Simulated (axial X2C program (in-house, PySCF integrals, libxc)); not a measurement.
## Spin–orbit effects down a group: molecules with Na (ions), CCSD(T)

Computed with an in-house relativistic program for diatomic molecules, spin-free (one-electron X2C) or two-component (2c: spin–orbit coupling with atomic mean-field Coulomb and Gaunt terms, which also bring small scalar terms), in Dyall basis sets with cores contracted in-house; open shells are unrestricted.

Basis sets: Ba dyall-cv3z, Be dyall-cv3z, Ca dyall-cv3z, Mg dyall-cv3z, Na dyall-cv3z, Ra dyall-cv3z, Sr dyall-cv3z. Frozen shells (counts by l): NaBe⁺ Na 1s, Be 1s, 10 electrons correlated; NaMg⁺ Mg 2s1p, Na 1s, 10 electrons correlated; NaCa⁺ Ca 3s2p, Na 2s1p, 2 electrons correlated; NaSr⁺ Sr 4s3p1d, Na 2s1p, 2 electrons correlated; NaBa⁺ Ba 4s3p2d, Na 2s1p, 10 electrons correlated; NaRa⁺ Ra 5s4p3d1f, Na 2s1p, 10 electrons correlated. Coupled cluster in natural virtuals with an MP2 remainder. Where the outer core of a metal is frozen, bonds come out longer and ionisation energies lower. Frozen cores can differ along the series, which adds to the trend.

```
molecule  spin-free state  Re (Å)  ωe (cm⁻¹)  De (eV)  2c state  Re 2c (Å)  ωe 2c (cm⁻¹)  De 2c (eV)
   NaBe⁺   M_S = 0, Λ = 0   2.972      200.3     0.39     Ω = 0      2.973         200.3        0.39
   NaMg⁺   M_S = 0, Λ = 0   3.234      151.5     0.57     Ω = 0      3.234         151.5        0.57
   NaCa⁺   M_S = 0, Λ = 0   3.653      130.6     0.88     Ω = 0      3.653         130.6        0.88
   NaSr⁺   M_S = 0, Λ = 0   3.801      116.6     1.04     Ω = 0      3.801         116.6        1.04
   NaBa⁺   M_S = 0, Λ = 0   3.930      108.8     1.16     Ω = 0      3.930         108.9        1.16
   NaRa⁺   M_S = 0, Λ = 0   3.996      103.3     1.08     Ω = 0      3.990         103.5        1.08
```

Fragments in 2c: Na+ + Be, Mg + Na+, Ca + Na+, Sr + Na+, Ba + Na+, Ra + Na+. Each entry is the lowest single determinant of a limited PBE0 search at one distance. De goes to single-determinant-based atoms at the same level (for ions the charge split of lowest energy) and is withheld (n/a) where an atom does not fit its ground term or J level. Main or longest-lived isotopes. One determinant is a doubtful description, or other states lie close, for NaBa⁺, NaRa⁺; these need not be ground states, and all values refer to the states named.

Cost: 12 timed runs behind this (inputs of 2 atoms) needed 1.6 to 70 s of wall time each (median 21 s), on one thread of various Arm Neoverse and Intel Xeon processors (where recorded). Some hosts were shared with other jobs, which can slow a run.
